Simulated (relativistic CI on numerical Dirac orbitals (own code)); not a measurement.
# Level scheme of Rg XX

Computed by Dirac-Coulomb-Breit CI, orbitals from a KLI potential per configuration, a model potential for QED, unscaled Slater integrals (own radial code, finite nucleus).

CI space (outside the closed core [Xe] 4f14 5d10 6p6): 5f6 6s2, 5f8, 5f7 6s, 5f5 6s2 7s, 5f4 6s2 7s2, 5f5 6s2 8s, 5f6 7s2. Levels of other configurations are missing.

The lowest level is 5f6 6s2 5D_0, with 42 % of that term; Hund's rules for 5f6 6s2 give 7F with J = 0, of which the calculation keeps J, while another term leads.

```
No.  Configuration  Term   J   E (eV)   %  Next component (%)  Landé g
  1        5f6 6s2    5D   0   0.0000  42               39 3P         
  2        5f6 6s2    5D   1   4.8584  51               33 7F    1.497
  3        5f6 6s2    7F   2   7.6732  42               29 5D    1.356
  4        5f6 6s2    3H   6   8.7912  20               17 3K    1.071
  5        5f6 6s2    7F   3   9.1446  35               13 5D    1.269
  6        5f6 6s2    7F   4  10.1494  28               17 5G    1.232
  7        5f6 6s2    5G   5  10.5048  21               19 7F    1.192
  8        5f6 6s2    7F   0  11.1797  60               24 3P         
  9        5f6 6s2    3F   2  12.6593  23               17 7F    1.090
 10        5f6 6s2    5G   6  13.2461  25               23 5L    1.110
 11        5f6 6s2    7F   3  13.5792  31               24 3G    1.080
 12        5f6 6s2    7F   1  13.9124  37               22 3P    1.243
 13        5f6 6s2    7F   4  14.4814  33               24 3H    1.084
 14        5f6 6s2    7F   5  14.7967  31               23 3I    1.078
 15        5f6 6s2    5L   7  14.8634  34               27 3K    1.032
 16        5f6 6s2    5D   2  15.5926  34               20 5F    1.137
 17        5f6 6s2    3H   5  15.8957  19               17 5H    1.055
 18        5f6 6s2    3M  10  16.1835  34               20 1N    1.051
 19        5f6 6s2    5L   8  16.3470  26               22 3K    1.039
 20        5f6 6s2    3F   3  16.3587  20               18 5G    1.058
 21        5f6 6s2    5H   4  16.5035  27               17 5G    1.034
 22        5f6 6s2    5G   2  16.7061  31               18 3P    1.112
 23        5f6 6s2    5H   6  16.9906  15               13 5L    1.079
 24        5f6 6s2    3M   9  17.2916  28               26 5L    1.058
 25        5f6 6s2    3G   4  17.4360  20               19 5H    1.024
 26        5f6 6s2    5G   3  17.5442  19               16 5H    1.076
 27        5f6 6s2    3H   5  17.6627  24               22 5I    1.067
 28        5f6 6s2    5K   6  17.9039  22               19 3H    1.065
 29        5f6 6s2    3K   7  18.1424  22               18 5I    1.051
 30        5f6 6s2    3I   6  18.3785  19               19 5I    1.057
```

Energies count from the lowest computed level.

The mean weight of the leading LS term, summed over parents, in these 30 levels is 29 %, and that of the leading jj configuration (from the same eigenvectors) 80 %, so jj coupling describes them better and the LS labels are nominal.

At this charge energies of transitions that change n are usually good to better than 1 %, and those within a shell (Δn = 0) to a few per cent. Terms inside the open d or f shell come out 10 to 20 % too wide with unscaled integrals.

LS names give the leading component of a level, which can be under half, so a name can repeat, a term be missing and a line seem to break the LS rules.

Run time: the run behind this took 1 s on one thread (processor not recorded).
